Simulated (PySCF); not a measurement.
PySCF input for FGeH5SSi, SMILES F[SiH2][S][GeH3], PBE/def2-TZVP. Coordinates come from a ωB97X-D3(BJ)/def2-SVP optimisation. This is a generated structure with no PubChem entry under its InChIKey; it may be hypothetical. Other conformers were not sampled.

```python
import numpy as np
from pyscf import gto, scf, dft, lo
from pyscf.data import radii
from pyscf.prop.polarizability import rks as pol

mol = gto.M(
    atom='''
    Si    1.84406868    0.04604207   -0.14454957
    F     1.42585843   -0.40295456   -1.65671339
    S     0.23292160    1.10711214    0.71808218
    Ge   -1.32969164   -0.38653368    0.15361408
    H     2.14679146   -1.20879542    0.58715357
    H     3.01617434    0.95160238   -0.20937327
    H    -2.45208899   -0.23150157    1.18367330
    H    -1.83470760   -0.08945116   -1.25978775
    H    -0.70246998   -1.78456898    0.22748316
    ''',
    basis='def2-TZVP',
    charge=0,
    spin=0,
    max_memory=1600,
    verbose=4,
)
mf = dft.RKS(mol, xc='pbe').density_fit(auxbasis='def2-universal-jkfit')
mf.grids.level = 3
mf.conv_tol = 1e-10
mf.max_cycle = 100
mf.kernel()
mf.analyze()

# [left out here: the lines that compute and print the populations, bond orders and multipoles]
```

Program output:

```
PySCF version 2.14.0

[INPUT] verbose = 4
[INPUT] num. atoms = 9
[INPUT] num. electrons = 76
[INPUT] charge = 0
[INPUT] spin (= nelec alpha-beta = 2S) = 0
[INPUT] symmetry False subgroup None
[INPUT] Mole.unit = angstrom
[INPUT] Symbol           X                Y                Z      unit          X                Y                Z       unit  Magmom
[INPUT]  1 Si     1.844068680000   0.046042070000  -0.144549570000 AA    3.484784760088   0.087006902508  -0.273159098724 Bohr   0.0
[INPUT]  2 F      1.425858430000  -0.402954560000  -1.656713390000 AA    2.694481925102  -0.761473759045  -3.130734574000 Bohr   0.0
[INPUT]  3 S      0.232921600000   1.107112140000   0.718082180000 AA    0.440158032495   2.092138733781   1.356978655131 Bohr   0.0
[INPUT]  4 Ge    -1.329691640000  -0.386533680000   0.153614080000 AA   -2.512753029724  -0.730442793120   0.290288540077 Bohr   0.0
[INPUT]  5 H      2.146791460000  -1.208795420000   0.587153570000 AA    4.056847905955  -2.284292284429   1.109559440361 Bohr   0.0
[INPUT]  6 H      3.016174340000   0.951602380000  -0.209373270000 AA    5.699743446541   1.798267877684  -0.395658138105 Bohr   0.0
[INPUT]  7 H     -2.452088990000  -0.231501570000   1.183673300000 AA   -4.633776624161  -0.437474564707   2.236818357960 Bohr   0.0
[INPUT]  8 H     -1.834707600000  -0.089451160000  -1.259787750000 AA   -3.467094882658  -0.169038193925  -2.380653822582 Bohr   0.0
[INPUT]  9 H     -0.702469980000  -1.784568980000   0.227483160000 AA   -1.327475872929  -3.372346622594   0.429880870351 Bohr   0.0

nuclear repulsion = 443.814436213842
number of shells = 73
number of NR pGTOs = 312
number of NR cGTOs = 183
basis = def2-TZVP
ecp = {}


******** <class 'pyscf.df.df_jk.DFRKS'> ********
method = DFRKS
initial guess = minao
damping factor = 0
level_shift factor = 0
DIIS = <class 'pyscf.scf.diis.CDIIS'>
diis_start_cycle = 1
diis_space = 8
diis_damp = 0
SCF conv_tol = 1e-10
SCF conv_tol_grad = None
SCF max_cycles = 100
direct_scf = False
XC library pyscf.dft.libxc version 7.1.2
    S. Lehtola, C. Steigemann, M. J. T. Oliveira, and M. A. L. Marques,  SoftwareX 7, 1–5 (2018)
XC functionals = pbe
    J. P. Perdew, K. Burke, and M. Ernzerhof,  Phys. Rev. Lett. 77, 3865 (1996)
    J. P. Perdew, K. Burke, and M. Ernzerhof,  Phys. Rev. Lett. 78, 1396 (1997)
    J. P. Perdew, K. Burke, and M. Ernzerhof,  Phys. Rev. Lett. 77, 3865 (1996)
    J. P. Perdew, K. Burke, and M. Ernzerhof,  Phys. Rev. Lett. 78, 1396 (1997)
radial grids:
    Treutler-Ahlrichs [JCP 102, 346 (1995); DOI:10.1063/1.469408] (M4) radial grids

becke partition: Becke, JCP 88, 2547 (1988); DOI:10.1063/1.454033
pruning grids: <function nwchem_prune>
grids dens level: 3
symmetrized grids: False
atomic radii adjust function: <function treutler_atomic_radii_adjust>
small_rho_cutoff = 0
Set gradient conv threshold to 1e-05
Initial guess from minao.
tot grids = 122008
init E= -2866.46195191934
  HOMO = -0.287676487528529  LUMO = -0.0693121899116933  gap/eV = 5.94200
cycle= 1 E= -2866.85426241054  delta_E= -0.392  |g|= 1.04  |ddm|= 2.38
  HOMO = -0.190919237071273  LUMO = -0.048578856272283  gap/eV = 3.87328
cycle= 2 E= -2866.54690442814  delta_E= 0.307  |g|= 1.81  |ddm|= 1.35
  HOMO = -0.232030868124591  LUMO = -0.0456155695251727  gap/eV = 5.07262
cycle= 3 E= -2866.95088715587  delta_E= -0.404  |g|= 0.331  |ddm|= 0.996
  HOMO = -0.238121691003898  LUMO = -0.0476991847406622  gap/eV = 5.18166
cycle= 4 E= -2866.96596912626  delta_E= -0.0151  |g|= 0.0535  |ddm|= 0.162
  HOMO = -0.236488567489074  LUMO = -0.0496748452715836  gap/eV = 5.08346
cycle= 5 E= -2866.9661876545  delta_E= -0.000219  |g|= 0.0263  |ddm|= 0.0568
  HOMO = -0.238786180332819  LUMO = -0.0496641883778232  gap/eV = 5.14627
cycle= 6 E= -2866.96640004072  delta_E= -0.000212  |g|= 0.00768  |ddm|= 0.031
  HOMO = -0.238008555724097  LUMO = -0.0493254269828832  gap/eV = 5.13433
cycle= 7 E= -2866.96641558125  delta_E= -1.55e-05  |g|= 0.00157  |ddm|= 0.00697
  HOMO = -0.238066347026779  LUMO = -0.049361002669461  gap/eV = 5.13493
cycle= 8 E= -2866.96641603077  delta_E= -4.5e-07  |g|= 0.000504  |ddm|= 0.00153
  HOMO = -0.238035986681189  LUMO = -0.0493534303406368  gap/eV = 5.13431
cycle= 9 E= -2866.96641610801  delta_E= -7.72e-08  |g|= 9.17e-05  |ddm|= 0.000507
  HOMO = -0.238037474715977  LUMO = -0.0493539607873898  gap/eV = 5.13434
cycle= 10 E= -2866.96641611034  delta_E= -2.34e-09  |g|= 2.52e-05  |ddm|= 8.04e-05
  HOMO = -0.238041125890306  LUMO = -0.049355519089678  gap/eV = 5.13440
cycle= 11 E= -2866.96641611053  delta_E= -1.92e-10  |g|= 9.23e-06  |ddm|= 2.79e-05
  HOMO = -0.238040043924605  LUMO = -0.0493547781297559  gap/eV = 5.13439
cycle= 12 E= -2866.96641611053  delta_E= 2.27e-12  |g|= 1.84e-06  |ddm|= 9.11e-06
  HOMO = -0.238040059420217  LUMO = -0.0493548714377849  gap/eV = 5.13439
Extra cycle  E= -2866.96641611053  delta_E= 4.55e-13  |g|= 3.77e-06  |ddm|= 3.25e-06
converged SCF energy = -2866.96641611053
**** SCF Summaries ****
[...]
pop of  0 Si 1s           1.99998
pop of  0 Si 2s           1.99957
pop of  0 Si 3s           1.03246
pop of  0 Si 4s           0.00704
pop of  0 Si 5s           0.00037
pop of  0 Si 2px          1.99979
pop of  0 Si 2py          1.99980
pop of  0 Si 2pz          1.99979
pop of  0 Si 3px          0.72408
pop of  0 Si 3py          0.80878
pop of  0 Si 3pz          0.48972
pop of  0 Si 4px          0.01066
pop of  0 Si 4py          0.01331
pop of  0 Si 4pz          0.01379
pop of  0 Si 5px          0.00059
pop of  0 Si 5py          0.00071
pop of  0 Si 5pz          0.00174
pop of  0 Si 6px          0.00008
pop of  0 Si 6py          0.00009
pop of  0 Si 6pz          0.00015
pop of  0 Si 3dxy         0.01057
pop of  0 Si 3dyz         0.01376
pop of  0 Si 3dz^2        0.01315
pop of  0 Si 3dxz         0.01276
pop of  0 Si 3dx2-y2      0.00696
pop of  0 Si 4dxy         0.00326
pop of  0 Si 4dyz         0.00282
pop of  0 Si 4dz^2        0.00335
pop of  0 Si 4dxz         0.00163
pop of  0 Si 4dx2-y2      0.00138
pop of  0 Si 4f-3         0.00071
pop of  0 Si 4f-2         0.00089
pop of  0 Si 4f-1         0.00067
pop of  0 Si 4f+0         0.00088
pop of  0 Si 4f+1         0.00068
pop of  0 Si 4f+2         0.00023
pop of  0 Si 4f+3         0.00045
pop of  1 F 1s            1.99995
pop of  1 F 2s            1.85397
pop of  1 F 3s            0.00239
pop of  1 F 4s            0.00046
pop of  1 F 5s            0.00006
pop of  1 F 2px           1.90584
pop of  1 F 2py           1.91557
pop of  1 F 2pz           1.79207
pop of  1 F 3px           0.00248
pop of  1 F 3py           0.00250
pop of  1 F 3pz           0.00085
pop of  1 F 4px           0.00020
pop of  1 F 4py           0.00017
pop of  1 F 4pz           0.00092
pop of  1 F 3dxy          0.00029
pop of  1 F 3dyz          0.00201
pop of  1 F 3dz^2         0.00324
pop of  1 F 3dxz          0.00200
pop of  1 F 3dx2-y2       0.00025
pop of  1 F 4dxy          0.00005
pop of  1 F 4dyz          0.00035
pop of  1 F 4dz^2         0.00060
pop of  1 F 4dxz          0.00036
pop of  1 F 4dx2-y2       0.00005
pop of  1 F 4f-3          0.00000
pop of  1 F 4f-2          0.00003
pop of  1 F 4f-1          0.00007
pop of  1 F 4f+0          0.00009
pop of  1 F 4f+1          0.00007
pop of  1 F 4f+2          0.00002
pop of  1 F 4f+3          0.00000
pop of  2 S 1s            1.99999
pop of  2 S 2s            1.99962
pop of  2 S 3s            1.73254
pop of  2 S 4s            0.00151
pop of  2 S 5s            0.00022
pop of  2 S 2px           1.99981
pop of  2 S 2py           1.99984
pop of  2 S 2pz           1.99986
pop of  2 S 3px           1.27562
pop of  2 S 3py           1.56262
pop of  2 S 3pz           1.73664
pop of  2 S 4px           0.00632
pop of  2 S 4py           0.00163
pop of  2 S 4pz           0.00188
pop of  2 S 5px           0.00036
pop of  2 S 5py           0.00044
pop of  2 S 5pz           0.00040
pop of  2 S 6px           0.00023
pop of  2 S 6py           0.00013
pop of  2 S 6pz           0.00015
pop of  2 S 3dxy          0.00937
pop of  2 S 3dyz          0.00812
pop of  2 S 3dz^2         0.00532
pop of  2 S 3dxz          0.00407
pop of  2 S 3dx2-y2       0.00393
pop of  2 S 4dxy          0.00022
pop of  2 S 4dyz          0.00055
pop of  2 S 4dz^2         0.00038
pop of  2 S 4dxz          0.00015
pop of  2 S 4dx2-y2       0.00033
pop of  2 S 4f-3          0.00044
pop of  2 S 4f-2          0.00026
pop of  2 S 4f-1          0.00038
pop of  2 S 4f+0          0.00067
pop of  2 S 4f+1          0.00033
pop of  2 S 4f+2          0.00025
pop of  2 S 4f+3          0.00011
pop of  3 Ge 1s           1.99998
pop of  3 Ge 2s           1.99965
pop of  3 Ge 3s           1.99891
pop of  3 Ge 4s           1.19085
pop of  3 Ge 5s           0.00438
pop of  3 Ge 6s           0.00113
pop of  3 Ge 2px          1.99995
pop of  3 Ge 2py          1.99995
pop of  3 Ge 2pz          1.99995
pop of  3 Ge 3px          1.99980
pop of  3 Ge 3py          1.99980
pop of  3 Ge 3pz          1.99982
pop of  3 Ge 4px          0.78307
pop of  3 Ge 4py          0.78211
pop of  3 Ge 4pz          0.88660
pop of  3 Ge 5px          0.00785
pop of  3 Ge 5py          0.01015
pop of  3 Ge 5pz          0.00948
pop of  3 Ge 6px          0.00018
pop of  3 Ge 6py          0.00024
pop of  3 Ge 6pz          0.00022
pop of  3 Ge 3dxy         1.99876
pop of  3 Ge 3dyz         1.99904
pop of  3 Ge 3dz^2        1.99869
pop of  3 Ge 3dxz         1.99866
pop of  3 Ge 3dx2-y2      1.99881
pop of  3 Ge 4dxy         0.00277
pop of  3 Ge 4dyz         0.00160
pop of  3 Ge 4dz^2        0.00341
pop of  3 Ge 4dxz         0.00406
pop of  3 Ge 4dx2-y2      0.00248
pop of  3 Ge 5dxy         0.00112
pop of  3 Ge 5dyz         0.00102
pop of  3 Ge 5dz^2        0.00126
pop of  3 Ge 5dxz         0.00136
pop of  3 Ge 5dx2-y2      0.00109
pop of  3 Ge 6dxy         0.00040
pop of  3 Ge 6dyz         0.00025
pop of  3 Ge 6dz^2        0.00032
pop of  3 Ge 6dxz         0.00063
pop of  3 Ge 6dx2-y2      0.00101
pop of  3 Ge 4f-3         0.00040
pop of  3 Ge 4f-2         0.00022
pop of  3 Ge 4f-1         0.00023
pop of  3 Ge 4f+0         0.00043
pop of  3 Ge 4f+1         0.00109
pop of  3 Ge 4f+2         0.00020
pop of  3 Ge 4f+3         0.00059
pop of  4 H 1s            1.09190
pop of  4 H 2s            0.00414
pop of  4 H 3s            0.00134
pop of  4 H 2px           0.00022
pop of  4 H 2py           0.00338
pop of  4 H 2pz           0.00124
pop of  5 H 1s            1.07691
pop of  5 H 2s            0.00447
pop of  5 H 3s            0.00092
pop of  5 H 2px           0.00247
pop of  5 H 2py           0.00166
pop of  5 H 2pz           0.00025
pop of  6 H 1s            1.02319
pop of  6 H 2s            0.00412
pop of  6 H 3s            0.00044
pop of  6 H 2px           0.00111
pop of  6 H 2py           0.00010
pop of  6 H 2pz           0.00100
pop of  7 H 1s            1.02483
pop of  7 H 2s            0.00448
pop of  7 H 3s            0.00064
pop of  7 H 2px           0.00023
pop of  7 H 2py           0.00021
pop of  7 H 2pz           0.00195
pop of  8 H 1s            1.02946
pop of  8 H 2s            0.00423
pop of  8 H 3s            0.00068
pop of  8 H 2px           0.00046
pop of  8 H 2py           0.00176
pop of  8 H 2pz           0.00006
 [note: PySCF takes these on meta-Lowdin orbitals]
 ** Mulliken atomic charges  **
charge of    0Si =      0.82336
charge of    1F =     -0.48689
charge of    2S =     -0.35468
charge of    3Ge =      0.30605
charge of    4H =     -0.10221
charge of    5H =     -0.08667
charge of    6H =     -0.02996
charge of    7H =     -0.03235
charge of    8H =     -0.03665
Dipole moment(X, Y, Z, Debye): -0.47973, -0.60327,  0.66269
Mulliken charges [ 0.4225 -0.2871 -0.306   0.1517 -0.0292 -0.0236  0.0232  0.0248  0.0236] spin [0. 0. 0. 0. 0. 0. 0. 0. 0.]
lowdin charges [-0.1421 -0.0041  0.2333  0.1447 -0.0427 -0.0405 -0.0519 -0.0515 -0.0452] spin [0. 0. 0. 0. 0. 0. 0. 0. 0.]
meta_lowdin charges [ 0.8234 -0.4869 -0.3547  0.306  -0.1022 -0.0867 -0.03   -0.0324 -0.0366] spin [0. 0. 0. 0. 0. 0. 0. 0. 0.]
IAO charges [ 0.9499 -0.5226 -0.3867  0.3947 -0.1369 -0.1178 -0.0573 -0.0599 -0.0635] spin [0. 0. 0. 0. 0. 0. 0. 0. 0.]
bond order Si1-F2: Mayer 1.107, Wiberg (Lowdin) 1.715
bond order Si1-S3: Mayer 1.219, Wiberg (Lowdin) 1.654
bond order Si1-Ge4: Mayer 0.071, Wiberg (Lowdin) 0.254
bond order S3-Ge4: Mayer 0.979, Wiberg (Lowdin) 1.431
bond order Si1-H5: Mayer 0.916, Wiberg (Lowdin) 0.945
bond order Si1-H6: Mayer 0.921, Wiberg (Lowdin) 0.949
bond order Ge4-H7: Mayer 0.917, Wiberg (Lowdin) 0.966
bond order Ge4-H8: Mayer 0.916, Wiberg (Lowdin) 0.973
bond order Ge4-H9: Mayer 0.907, Wiberg (Lowdin) 0.951
dipole / D [-0.4797 -0.6033  0.6627] traceless quadrupole (Buckingham) / D A [[ 6.0493  1.4206  1.7594]
 [ 1.4206 -1.2539 -1.4088]
 [ 1.7594 -1.4088 -4.7954]]
ESP charges [ 2.676e-01 -1.991e-01 -1.919e-01  1.268e-01 -3.000e-02  4.300e-03
  1.060e-02  1.180e-02 -1.000e-04]
Isotropic polarizability 76.5239782503
Polarizability anisotropy 27.4804108783
 [note: both in bohr^3; PySCF takes this anisotropy from the diagonal elements only, in the input frame. The off-diagonal ones (xy 4.63, xz -2.68, yz 3.30) are left out, so the rotation-invariant anisotropy is larger]
```

The calculation finished and met its thresholds.
